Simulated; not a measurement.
All-electron atom: Bh3+ in [Hg] 5f14 6p5.5 6d4 7d0.5 (fractional occupations, a model configuration).

Method: Dirac Kohn-Sham, exchange-only LDA, spin-unpolarised, spherical densities, finite nucleus; open shells are shared between the two j in proportion to 2j + 1; Fermi nuclear charge, rms radius 5.97 fm (estimated from 0.836 A^(1/3) + 0.57 fm); computed with a radial shooting solver on a logarithmic mesh with Libxc functionals.

Energy parts (Ry):
| part | energy |
|---|---|
| total | -83515.6799 |
| kinetic | 113600.6261 |
| electron-nucleus | -225918.7929 |
| Hartree | 30017.8386 |
| exchange | -1215.3517 |

Orbitals (lengths in bohr, moments of r in powers of bohr):
orbital	occ.	eigenvalue (Ry)	<r^4>	small-component weight
1s1/2	2	-12432.89	8.355e-08	1.83e-01
2s1/2	2	-2472.646	0.00001035	4.46e-02
2p1/2	2	-2404.256	5.535e-06	4.51e-02
2p3/2	4	-1788.238	0.00001446	3.52e-02
3s1/2	2	-655.0130	0.0003701	1.56e-02
3p1/2	2	-621.9999	0.0003019	1.57e-02
3p3/2	4	-474.6514	0.0006038	1.27e-02
3d3/2	4	-422.5987	0.0003670	1.26e-02
3d5/2	6	-395.9777	0.0004403	1.20e-02
4s1/2	2	-183.2803	0.007042	6.00e-03
4p1/2	2	-167.4053	0.006855	5.92e-03
4p3/2	4	-126.2026	0.01253	4.78e-03
4d3/2	4	-101.2736	0.01210	4.56e-03
4d5/2	6	-94.30502	0.01407	4.31e-03
4f5/2	6	-61.46583	0.01205	3.97e-03
4f7/2	8	-59.45656	0.01293	3.86e-03
5s1/2	2	-46.70292	0.1066	2.21e-03
5p1/2	2	-39.80382	0.1187	2.10e-03
5p3/2	4	-28.41126	0.2193	1.64e-03
5d3/2	4	-18.32868	0.3088	1.41e-03
5d5/2	6	-16.67926	0.3653	1.31e-03
5f5/2	6	-5.12061	1.108	8.61e-04
5f7/2	8	-4.81797	1.241	8.23e-04
6s1/2	2	-9.44312	2.156	5.93e-04
6p1/2	1.83333	-7.14927	3.060	5.04e-04
6p3/2	3.66667	-5.05942	6.599	3.46e-04
6d3/2	1.6	-2.51168	21.93	1.92e-04
6d5/2	2.4	-2.34431	27.01	1.72e-04
7s1/2	0	-2.38755	62.24	1.15e-04
7p1/2	0	-1.84338	109.5	8.83e-05
7p3/2	0	-1.52367	208.8	6.66e-05
7d3/2	0.2	-0.95511	738.5	3.94e-05
7d5/2	0.3	-0.92537	835.8	3.76e-05

The highest occupied level is 7d5/2 at -12.590 eV. The configuration is held as typed, so some empty levels lie below it. Summed over all electrons, <r^2> = 62.75 bohr^2, which gives a Langevin (diamagnetic) susceptibility term of -49.7 x 10^-6 cm^3/mol. The electron density at the nucleus is 2.234e+07 e/bohr^3.

Cost: the run behind this took 0.25 s (wall time) on one thread (processor not recorded).
